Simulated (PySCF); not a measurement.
# Dipole response of Fr⁺ (francium, charge +1)

[Rn], closed-shell 1S. All numbers are calculated (PySCF 2.14, scalar relativity by spin-free X2C-1e, in aug-cc-pVTZ-X2C (10s9p7d4f, 100 functions)). Coupled (time-dependent) response in atomic units; α is the mean over directions.

```tsv
method	mean α (bohr³)	C₆ (like pair)	S(−4)
PBE	20.20	202.2	55.98
```

S(−4) is the Cauchy moment in α(ω) = α(0) + S(−4) ω² + …

α(iu) at PBE:

```json
{"u (hartree)": "0", "α(iu) (bohr³)": "20.20"}
{"u (hartree)": "0.0500", "α(iu) (bohr³)": "20.06"}
{"u (hartree)": "0.100", "α(iu) (bohr³)": "19.66"}
{"u (hartree)": "0.200", "α(iu) (bohr³)": "18.23"}
{"u (hartree)": "0.300", "α(iu) (bohr³)": "16.32"}
{"u (hartree)": "0.500", "α(iu) (bohr³)": "12.45"}
{"u (hartree)": "0.750", "α(iu) (bohr³)": "8.754"}
{"u (hartree)": "1.00", "α(iu) (bohr³)": "6.344"}
{"u (hartree)": "1.50", "α(iu) (bohr³)": "3.733"}
{"u (hartree)": "2.00", "α(iu) (bohr³)": "2.472"}
{"u (hartree)": "3.00", "α(iu) (bohr³)": "1.330"}
{"u (hartree)": "5.00", "α(iu) (bohr³)": "0.5658"}
```

A single London oscillator, α(iu) = α/(1 + u²/ω²), gives C₆ = (3/4) ω α². Matching the computed C₆ needs ω = 4 × 202.2 / (3 × 20.20²) = 0.661 hartree.

For an ion, C₆ is the dispersion term alone; charge-induced terms of lower order in 1/R come first.

Spin-orbit coupling, which splits the p, d and f shells strongly at this Z, is absent.
